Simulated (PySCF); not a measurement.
PySCF input for C₄H₇O₂, SMILES [CH2]C(=O)OCC, multiplicity 2, PBE/def2-TZVP. Geometry optimised at B3LYP-D3(BJ)/def2-SVP. The isomer is the one that the SMILES or the coordinates give; other isomers of the formula were not compared. Other conformers were not sampled.

```python
import numpy as np
from pyscf import gto, scf, dft, lo
from pyscf.data import radii
from pyscf.prop.polarizability import uks as pol

mol = gto.M(
    atom='''
    C     2.21511912    0.39869364   -0.43417602
    C     0.95022233   -0.15725119    0.00923352
    O     0.81566997   -0.87098437    0.98681631
    O    -0.07379590    0.20925993   -0.79811977
    C    -1.37905637   -0.27549479   -0.45014547
    C    -2.03043923    0.58054453    0.62315458
    H     2.26703244    1.03807117   -1.31648854
    H     3.11053782    0.16040231    0.14032467
    H    -1.29650552   -1.32129387   -0.11717996
    H    -1.94966452   -0.24123029   -1.38935567
    H    -1.46882889    0.51179288    1.56593210
    H    -2.07384633    1.63504063    0.30940627
    H    -3.05879285    0.23205947    0.80938910
    ''',
    basis='def2-TZVP',
    charge=0,
    spin=1,
    max_memory=1600,
    verbose=4,
)
mf = dft.UKS(mol, xc='pbe').density_fit(auxbasis='def2-universal-jkfit')
mf.grids.level = 3
mf.conv_tol = 1e-10
mf.max_cycle = 100
mf.kernel()
fine, coarse = mf.grids, dft.Grids(mol).set(level=1).build(with_non0tab=True)
for _ in range(3):  # follow internal instabilities
    mf.grids = coarse
    mo, _, stable, _ = mf.stability(return_status=True, nroots=4)
    mf.grids = fine
    if stable:
        break
    mf.kernel(mf.make_rdm1(mo, mf.mo_occ))
mf.analyze()

# [left out here: the lines that compute and print the populations, bond orders and multipoles]
```

Program output:

```
PySCF version 2.14.0

[INPUT] verbose = 4
[INPUT] num. atoms = 13
[INPUT] num. electrons = 47
[INPUT] charge = 0
[INPUT] spin (= nelec alpha-beta = 2S) = 1
[INPUT] symmetry False subgroup None
[INPUT] Mole.unit = angstrom
[INPUT] Symbol           X                Y                Z      unit          X                Y                Z       unit  Magmom
[INPUT]  1 C      2.215119120000   0.398693640000  -0.434176020000 AA    4.185968470088   0.753421787206  -0.820473767654 Bohr   0.0
[INPUT]  2 C      0.950222330000  -0.157251190000   0.009233520000 AA    1.795659961146  -0.297161681862   0.017448823966 Bohr   0.0
[INPUT]  3 O      0.815669970000  -0.870984370000   0.986816310000 AA    1.541392851332  -1.645921918077   1.864812561154 Bohr   0.0
[INPUT]  4 O     -0.073795900000   0.209259930000  -0.798119770000 AA   -0.139454040116   0.395443956546  -1.508227779901 Bohr   0.0
[INPUT]  5 C     -1.379056370000  -0.275494790000  -0.450145470000 AA   -2.606038849637  -0.520609701845  -0.850651654514 Bohr   0.0
[INPUT]  6 C     -2.030439230000   0.580544530000   0.623154580000 AA   -3.836974057273   1.097070164814   1.177591489468 Bohr   0.0
[INPUT]  7 H      2.267032440000   1.038071170000  -1.316488540000 AA    4.284070427104   1.961670209107  -2.487802786729 Bohr   0.0
[INPUT]  8 H      3.110537820000   0.160402310000   0.140324670000 AA    5.878064579902   0.303116435648   0.265175194820 Bohr   0.0
[INPUT]  9 H     -1.296505520000  -1.321293870000  -0.117179960000 AA   -2.450040351787  -2.496883544367  -0.221438031687 Bohr   0.0
[INPUT] 10 H     -1.949664520000  -0.241230290000  -1.389355670000 AA   -3.684331977582  -0.455859181049  -2.625501705912 Bohr   0.0
[INPUT] 11 H     -1.468828890000   0.511792880000   1.565932100000 AA   -2.775684325949   0.967148375702   2.959182798665 Bohr   0.0
[INPUT] 12 H     -2.073846330000   1.635040630000   0.309406270000 AA   -3.919001588134   3.089778993236   0.584693111523 Bohr   0.0
[INPUT] 13 H     -3.058792850000   0.232059470000   0.809389100000 AA   -5.780280758278   0.438528842912   1.529523727208 Bohr   0.0

nuclear repulsion = 237.35462115475
number of shells = 94
number of NR pGTOs = 332
number of NR cGTOs = 228
basis = def2-TZVP
ecp = {}


[settings echo left out]
init E= -307.25642875033
  alpha nocc = 24  HOMO = -0.244175499442875  LUMO = -0.043631909221169
  beta  nocc = 23  HOMO = -0.361190749666394  LUMO = -0.244175499442886

WARN: HOMO -0.244175499442875 >= LUMO -0.244175499442886

cycle= 1 E= -306.595618803062  delta_E= 0.661  |g|= 0.723  |ddm|=  1.9
  alpha nocc = 24  HOMO = -0.0375169612914235  LUMO = 0.044840439539852
  beta  nocc = 23  HOMO = -0.0987155822671539  LUMO = -0.033813029532979
  HOMO = -0.0375169612914  LUMO = -0.033813029533  gap/eV = 0.10079
cycle= 2 E= -304.900759598691  delta_E= 1.69  |g|= 1.95  |ddm|= 2.84
  alpha nocc = 24  HOMO = -0.160935335151461  LUMO = 0.0247238082160894
  beta  nocc = 23  HOMO = -0.242864435924523  LUMO = -0.120501829093214
  HOMO = -0.160935335151  LUMO = -0.120501829093  gap/eV = 1.10025
cycle= 3 E= -306.664075159428  delta_E= -1.76  |g|= 0.535  |ddm|=  2.7
  alpha nocc = 24  HOMO = -0.206430381455522  LUMO = 0.018284446416779
  beta  nocc = 23  HOMO = -0.228635784929232  LUMO = -0.156337644328982
  HOMO = -0.206430381456  LUMO = -0.156337644329  gap/eV = 1.36309
cycle= 4 E= -306.784723484132  delta_E= -0.121  |g|= 0.178  |ddm|= 0.424
  alpha nocc = 24  HOMO = -0.234778890862836  LUMO = 0.0114462710669366
  beta  nocc = 23  HOMO = -0.23428359511551  LUMO = -0.174378346124989
  HOMO = -0.234283595116  LUMO = -0.174378346125  gap/eV = 1.63010
cycle= 5 E= -306.787672366948  delta_E= -0.00295  |g|= 0.148  |ddm|= 0.188
  alpha nocc = 24  HOMO = -0.223086045555137  LUMO = 0.0138514234621252
  beta  nocc = 23  HOMO = -0.230372817978399  LUMO = -0.159063653948593
  HOMO = -0.223086045555  LUMO = -0.159063653949  gap/eV = 1.74214
cycle= 6 E= -306.796672940893  delta_E= -0.009  |g|= 0.019  |ddm|= 0.0977
  alpha nocc = 24  HOMO = -0.22293885916183  LUMO = 0.0161613997950923
  beta  nocc = 23  HOMO = -0.229373409095718  LUMO = -0.15659796555407
  HOMO = -0.222938859162  LUMO = -0.156597965554  gap/eV = 1.80523
cycle= 7 E= -306.796817839205  delta_E= -0.000145  |g|= 0.0077  |ddm|= 0.0192
  alpha nocc = 24  HOMO = -0.224228800557628  LUMO = 0.0145507459084346
  beta  nocc = 23  HOMO = -0.231505887180628  LUMO = -0.157184906272629
  HOMO = -0.224228800558  LUMO = -0.157184906273  gap/eV = 1.82436
cycle= 8 E= -306.796844468518  delta_E= -2.66e-05  |g|= 0.00307  |ddm|= 0.0108
  alpha nocc = 24  HOMO = -0.223909374725058  LUMO = 0.0150253392967192
  beta  nocc = 23  HOMO = -0.230821016676838  LUMO = -0.15649202925767
  HOMO = -0.223909374725  LUMO = -0.156492029258  gap/eV = 1.83452
cycle= 9 E= -306.796849822449  delta_E= -5.35e-06  |g|= 0.000765  |ddm|= 0.00412
  alpha nocc = 24  HOMO = -0.224005810685508  LUMO = 0.0149337510034567
  beta  nocc = 23  HOMO = -0.230845790979711  LUMO = -0.156527406959153
[...]
pop of  3 O 4pz       0.00016 | 0.00017
pop of  3 O 3dxy      0.00065 | 0.00064
pop of  3 O 3dyz      0.00118 | 0.00117
pop of  3 O 3dz^2     0.00091 | 0.00085
pop of  3 O 3dxz      0.00124 | 0.00121
pop of  3 O 3dx2-y2    0.00067 | 0.00064
pop of  3 O 4dxy      0.00005 | 0.00004
pop of  3 O 4dyz      0.00011 | 0.00011
pop of  3 O 4dz^2     0.00006 | 0.00005
pop of  3 O 4dxz      0.00006 | 0.00006
pop of  3 O 4dx2-y2    0.00007 | 0.00006
pop of  3 O 4f-3      0.00013 | 0.00013
pop of  3 O 4f-2      0.00003 | 0.00003
pop of  3 O 4f-1      0.00001 | 0.00001
pop of  3 O 4f+0      0.00006 | 0.00005
pop of  3 O 4f+1      0.00007 | 0.00008
pop of  3 O 4f+2      0.00012 | 0.00013
pop of  3 O 4f+3      0.00007 | 0.00008
pop of  4 C 1s        0.99993 | 0.99993
pop of  4 C 2s        0.50209 | 0.50246
pop of  4 C 3s        0.00172 | 0.00172
pop of  4 C 4s        0.00036 | 0.00036
pop of  4 C 5s        0.00003 | 0.00003
pop of  4 C 2px       0.40689 | 0.40865
pop of  4 C 2py       0.53942 | 0.53912
pop of  4 C 2pz       0.54105 | 0.54140
pop of  4 C 3px       0.00283 | 0.00282
pop of  4 C 3py       0.00184 | 0.00181
pop of  4 C 3pz       0.00228 | 0.00225
pop of  4 C 4px       0.00025 | 0.00025
pop of  4 C 4py       0.00024 | 0.00024
pop of  4 C 4pz       0.00021 | 0.00021
pop of  4 C 3dxy      0.00111 | 0.00098
pop of  4 C 3dyz      0.00054 | 0.00055
pop of  4 C 3dz^2     0.00070 | 0.00071
pop of  4 C 3dxz      0.00103 | 0.00098
pop of  4 C 3dx2-y2    0.00094 | 0.00092
pop of  4 C 4dxy      0.00009 | 0.00008
pop of  4 C 4dyz      0.00009 | 0.00009
pop of  4 C 4dz^2     0.00010 | 0.00010
pop of  4 C 4dxz      0.00023 | 0.00023
pop of  4 C 4dx2-y2    0.00012 | 0.00012
pop of  4 C 4f-3      0.00021 | 0.00021
pop of  4 C 4f-2      0.00008 | 0.00008
pop of  4 C 4f-1      0.00007 | 0.00007
pop of  4 C 4f+0      0.00006 | 0.00006
pop of  4 C 4f+1      0.00030 | 0.00030
pop of  4 C 4f+2      0.00024 | 0.00024
pop of  4 C 4f+3      0.00004 | 0.00004
pop of  5 C 1s        0.99992 | 0.99992
pop of  5 C 2s        0.51873 | 0.51767
pop of  5 C 3s        0.00116 | 0.00116
pop of  5 C 4s        0.00053 | 0.00050
pop of  5 C 5s        0.00002 | 0.00002
pop of  5 C 2px       0.55758 | 0.55624
pop of  5 C 2py       0.54986 | 0.54856
pop of  5 C 2pz       0.54489 | 0.54397
pop of  5 C 3px       0.00131 | 0.00126
pop of  5 C 3py       0.00125 | 0.00125
pop of  5 C 3pz       0.00118 | 0.00117
pop of  5 C 4px       0.00019 | 0.00019
pop of  5 C 4py       0.00018 | 0.00018
pop of  5 C 4pz       0.00019 | 0.00019
pop of  5 C 3dxy      0.00032 | 0.00032
pop of  5 C 3dyz      0.00038 | 0.00037
pop of  5 C 3dz^2     0.00035 | 0.00033
pop of  5 C 3dxz      0.00040 | 0.00039
pop of  5 C 3dx2-y2    0.00046 | 0.00045
pop of  5 C 4dxy      0.00005 | 0.00005
pop of  5 C 4dyz      0.00005 | 0.00005
pop of  5 C 4dz^2     0.00013 | 0.00013
pop of  5 C 4dxz      0.00011 | 0.00012
pop of  5 C 4dx2-y2    0.00014 | 0.00013
pop of  5 C 4f-3      0.00028 | 0.00028
pop of  5 C 4f-2      0.00006 | 0.00006
pop of  5 C 4f-1      0.00007 | 0.00007
pop of  5 C 4f+0      0.00005 | 0.00005
pop of  5 C 4f+1      0.00035 | 0.00034
pop of  5 C 4f+2      0.00023 | 0.00023
pop of  5 C 4f+3      0.00004 | 0.00003
pop of  6 H 1s        0.41168 | 0.43506
pop of  6 H 2s        0.00279 | 0.00301
pop of  6 H 3s        0.00157 | 0.00145
pop of  6 H 2px       0.00004 | 0.00003
pop of  6 H 2py       0.00034 | 0.00016
pop of  6 H 2pz       0.00035 | 0.00030
pop of  7 H 1s        0.40890 | 0.43245
pop of  7 H 2s        0.00294 | 0.00316
pop of  7 H 3s        0.00159 | 0.00147
pop of  7 H 2px       0.00025 | 0.00029
pop of  7 H 2py       0.00022 | 0.00004
pop of  7 H 2pz       0.00022 | 0.00015
pop of  8 H 1s        0.43441 | 0.43306
pop of  8 H 2s        0.00256 | 0.00257
pop of  8 H 3s        0.00155 | 0.00155
pop of  8 H 2px       0.00016 | 0.00014
pop of  8 H 2py       0.00033 | 0.00033
pop of  8 H 2pz       0.00012 | 0.00012
pop of  9 H 1s        0.43420 | 0.43379
pop of  9 H 2s        0.00238 | 0.00238
pop of  9 H 3s        0.00137 | 0.00137
pop of  9 H 2px       0.00016 | 0.00016
pop of  9 H 2py       0.00005 | 0.00005
pop of  9 H 2pz       0.00029 | 0.00029
pop of  10 H 1s        0.43063 | 0.43079
pop of  10 H 2s        0.00217 | 0.00211
pop of  10 H 3s        0.00134 | 0.00133
pop of  10 H 2px       0.00010 | 0.00010
pop of  10 H 2py       0.00003 | 0.00003
pop of  10 H 2pz       0.00024 | 0.00024
pop of  11 H 1s        0.43709 | 0.43704
pop of  11 H 2s        0.00208 | 0.00208
pop of  11 H 3s        0.00121 | 0.00121
pop of  11 H 2px       0.00002 | 0.00002
pop of  11 H 2py       0.00028 | 0.00028
pop of  11 H 2pz       0.00004 | 0.00004
pop of  12 H 1s        0.43483 | 0.43428
pop of  12 H 2s        0.00189 | 0.00188
pop of  12 H 3s        0.00117 | 0.00117
pop of  12 H 2px       0.00027 | 0.00027
pop of  12 H 2py       0.00004 | 0.00004
pop of  12 H 2pz       0.00004 | 0.00004
In total            24.00000 | 23.00000
 [note: PySCF takes these on meta-Lowdin orbitals]
 ** Mulliken atomic charges   ( Nelec_alpha | Nelec_beta ) **
charge of  0C =     -0.22942  (     3.55529      2.67413 )
charge of  1C =      0.44620  (     2.75932      2.79447 )
charge of  2O =     -0.44228  (     4.29717      4.14511 )
charge of  3O =     -0.31800  (     4.18074      4.13726 )
charge of  4C =     -0.01207  (     3.00507      3.00700 )
charge of  5C =     -0.35614  (     3.18045      3.17569 )
charge of  6H =      0.14324  (     0.41676      0.44001 )
charge of  7H =      0.14831  (     0.41413      0.43756 )
charge of  8H =      0.12309  (     0.43913      0.43778 )
charge of  9H =      0.12350  (     0.43846      0.43804 )
charge of  10H =      0.13089  (     0.43451      0.43460 )
charge of  11H =      0.11860  (     0.44072      0.44068 )
charge of  12H =      0.12408  (     0.43824      0.43768 )
Dipole moment(X, Y, Z, Debye): -0.43498,  1.09226, -1.37192
Mulliken charges [-0.2394  0.2523 -0.3053 -0.1969 -0.0367 -0.3697  0.1424  0.1489  0.1127
  0.1135  0.1457  0.1153  0.1172] spin [ 9.251e-01 -5.110e-02  1.477e-01  4.070e-02 -1.500e-03  3.400e-03
 -3.310e-02 -3.440e-02  1.100e-03  4.000e-04  4.000e-04  3.000e-04
  1.000e-03]
lowdin charges [-0.078  -0.5715  0.1194  0.2787 -0.3278 -0.3204  0.1242  0.1293  0.1324
  0.1295  0.1303  0.124   0.1299] spin [ 7.497e-01  7.260e-02  1.306e-01  3.720e-02  3.800e-03  3.700e-03
  2.000e-04 -1.000e-04  1.000e-03  2.000e-04  3.000e-04  1.000e-04
  5.000e-04]
meta_lowdin charges [-0.2294  0.4462 -0.4423 -0.318  -0.0121 -0.3561  0.1432  0.1483  0.1231
  0.1235  0.1309  0.1186  0.1241] spin [ 8.812e-01 -3.520e-02  1.521e-01  4.350e-02 -1.900e-03  4.800e-03
 -2.320e-02 -2.340e-02  1.400e-03  4.000e-04 -1.000e-04  0.000e+00
  6.000e-04]
bond order C1-C2: Mayer 1.178, Wiberg (Lowdin) 1.482
bond order C1-O3: Mayer 0.062, Wiberg (Lowdin) 0.247
bond order C2-O3: Mayer 1.956, Wiberg (Lowdin) 2.564
bond order C1-O4: Mayer 0.010, Wiberg (Lowdin) 0.179
bond order C2-O4: Mayer 1.161, Wiberg (Lowdin) 1.643
bond order O3-O4: Mayer 0.064, Wiberg (Lowdin) 0.199
bond order C2-C5: Mayer 0.021, Wiberg (Lowdin) 0.193
bond order O4-C5: Mayer 0.923, Wiberg (Lowdin) 1.360
bond order O4-C6: Mayer -0.005, Wiberg (Lowdin) 0.107
bond order C5-C6: Mayer 1.013, Wiberg (Lowdin) 1.329
bond order C1-H7: Mayer 0.940, Wiberg (Lowdin) 0.922
bond order C1-H8: Mayer 0.950, Wiberg (Lowdin) 0.919
bond order C5-H9: Mayer 0.951, Wiberg (Lowdin) 0.864
bond order C5-H10: Mayer 0.950, Wiberg (Lowdin) 0.875
bond order C6-H11: Mayer 0.965, Wiberg (Lowdin) 0.899
bond order C6-H12: Mayer 0.961, Wiberg (Lowdin) 0.904
bond order C6-H13: Mayer 0.953, Wiberg (Lowdin) 0.895
dipole / D [-0.435   1.0923 -1.3719] traceless quadrupole (Buckingham) / D A [[ 8.2235  3.3992 -2.2586]
 [ 3.3992 -3.4241  2.5215]
 [-2.2586  2.5215 -4.7993]]
ESP charges [-0.5198  0.7429 -0.5088 -0.4143  0.2571 -0.4023  0.2104  0.2105  0.0289
  0.0408  0.1338  0.1217  0.0992]
Isotropic polarizability 58.2247147423
Polarizability anisotropy 24.5157517025
 [note: in bohr^3, from the diagonal elements in this frame only; the off-diagonal ones (xy 1.94, xz -1.58, yz -5.04) are left out, so the rotation-invariant anisotropy is larger]
```

The calculation finished and met its thresholds.

Cost: very roughly 11 core-minutes.
